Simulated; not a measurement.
Removal energies from the radium ion Ra11+, [Xe] 4f14 5d9, by Delta-SCF beside the eigenvalue of the level emptied. Calculated with a radial shooting solver on a logarithmic mesh with Libxc functionals: scalar-relativistic Kohn-Sham, PBEsol, spin-polarised, spherical densities, finite nucleus; Fermi nuclear charge, rms radius of each element as measured or else 0.836 A^(1/3) + 0.57 fm. Open shells are filled with parallel spins first.

removed from,final configuration,Delta-SCF (eV),-eigenvalue (eV)
5d,[Xe] 4f14 5d8,230.80,219.68
5p,[Kr] 4d10 4f14 5s2 5p5 5d9,325.87,313.49
5s,[Kr] 4d10 4f14 5s1 5p6 5d9,411.09,397.67
4f,[Xe] 4f13 5d9,453.88,432.25

Cost: 5 timed runs behind this needed 0.2 to 0.21 s of wall time each (median 0.2 s), on one thread (processor not recorded).
